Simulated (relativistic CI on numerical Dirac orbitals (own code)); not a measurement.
## Level scheme of Po⁵⁺

Method of calculation: Dirac-Coulomb-Breit CI, KLI orbitals optimised for each configuration, model QED, valence Slater integrals scaled by 0.85, P86 correlation energy added to each configuration (own radial code, finite nucleus).

CI space (outside the closed core [Xe] 4f14): 5d10 6s, 5d10 6p, 5d10 6d, 5d9 6s2, 5d10 6f, 5d10 5f, 5d10 7s, 5d9 6s 5f, 5d9 6s 6p, 5d10 7p, 5d9 6s 5g, 5d10 7d, 5d10 8s, 5d10 8p, 5d10 5g, 5d10 8d, 5d10 7f, 5d10 9s, 5d9 6s 6d, 5d10 10s, 5d9 6s 7s, 5d9 6s 7p. Double excitations out of closed p, d and f shells are left out; levels of such configurations are missing from the list, as are those of other unlisted configurations, and high levels can miss mixing partners.

The lowest level is 5d10 6s 2S_1/2, with 100 % of that term; Hund's rules for 5d10 6s give 2S with J = 1/2, in agreement.

```tsv
No.	Configuration	Term	J	E (cm⁻¹)	%	Landé g	jj configuration (%)
1	5d10 6s	2S	1/2	0	100	2.002	6s (100)
2	5d10 6p	2P°	1/2	96747	99	0.665	6p1/2 (99)
3	5d10 6p	2P°	3/2	131233	99	1.334	6p3/2 (99)
4	5d9 6s2	2D	5/2	191143	100	1.200	5d5/2^5 (100)
5	5d9 6s2	2D	3/2	218822	99	0.799	5d3/2^3 5d5/2^6 (99)
6	5d10 6d	2D	3/2	257279	99	0.799	6d3/2 (99)
7	5d10 6d	2D	5/2	261526	100	1.200	6d5/2 (100)
8	5d9 6s 6p	4P°	5/2	268701	54	1.415	5d5/2^5 6s 6p1/2 (95)
9	5d10 5f	2F°	5/2	272080	84	0.902	5f5/2 (84)
10	5d10 5f	2F°	7/2	272621	95	1.148	5f7/2 (95)
11	5d10 7s	2S	1/2	277271	100	2.002	7s (100)
12	5d9 6s 6p	4F°	7/2	277723	51	1.255	5d5/2^5 6s 6p1/2 (86)
13	5d9 6s 6p	2F°	5/2	278887	36	1.039	5d5/2^5 6s 6p1/2 (74)
14	5d9 6s 6p	4D°	3/2	281068	28	1.214	5d5/2^5 6s 6p1/2 (86)
15	5d9 6s 6p	4F°	3/2	298066	80	0.542	5d3/2^3 5d5/2^6 6s 6p1/2 (92)
16	5d9 6s 6p	4F°	9/2	304131	100	1.333	5d5/2^5 6s 6p3/2 (100)
17	5d9 6s 6p	4P°	3/2	306863	43	1.281	5d3/2^3 5d5/2^6 6s 6p1/2 (59)
18	5d9 6s 6p	2F°	5/2	307301	45	1.034	5d3/2^3 5d5/2^6 6s 6p1/2 (69)
19	5d9 6s 6p	4D°	1/2	307625	56	0.931	5d3/2^3 5d5/2^6 6s 6p1/2 (60)
20	5d9 6s 6p	4D°	7/2	312102	69	1.348	5d5/2^5 6s 6p3/2 (99)
21	5d9 6s 6p	2D°	5/2	312914	56	1.274	5d5/2^5 6s 6p3/2 (78)
22	5d10 7p	2P°	1/2	313416	87	0.725	7p1/2 (87)
23	5d9 6s 6p	2P°	3/2	314706	56	1.212	5d5/2^5 6s 6p3/2 (65)
24	5d9 6s 6p	2P°	1/2	316670	79	0.668	5d5/2^5 6s 6p3/2 (55)
25	5d10 7p	2P°	3/2	325242	91	1.325	7p3/2 (91)
26	5d9 6s 6p	4P°	1/2	331603	61	1.726	5d3/2^3 5d5/2^6 6s 6p3/2 (94)
27	5d9 6s 6p	2F°	7/2	334206	72	1.169	5d5/2^5 6s 6p3/2 (58)
28	5d9 6s 6p	2P°	3/2	335254	54	1.237	5d5/2^5 6s 6p3/2 (61)
29	5d9 6s 6p	4D°	3/2	338144	43	1.272	5d3/2^3 5d5/2^6 6s 6p3/2 (70)
30	5d9 6s 6p	2D°	5/2	339156	50	1.231	5d3/2^3 5d5/2^6 6s 6p3/2 (64)
```

Energies count from the lowest computed level; ° marks odd parity. Filled j subshells are mostly left out of the jj labels.

The mean weight of the leading LS term, summed over parents, in these 30 levels is 73 %, and that of the leading jj configuration (from the same eigenvectors) 84 %, so jj coupling describes them better and the LS labels are nominal.

At this charge configurations can still be misplaced by up to about 7 % of their energy. Levels and lines within the n = 5 or 6 shells can be off by up to 10 % or somewhat more, and those that change n by about 2 %, since core polarisation is missing. Levels that differ in their count of f electrons can be misplaced by several ten thousand cm⁻¹, since the correlation energy of f electrons is missing or only estimated; rates across such gaps can be off by orders of magnitude.

LS names give the leading component of a level, which can be under half, so a name can repeat, a term be missing and a line seem to break the LS rules.

The run behind this took 3.8 s on one thread of Arm Neoverse N1. The host was shared, so the time is rough.
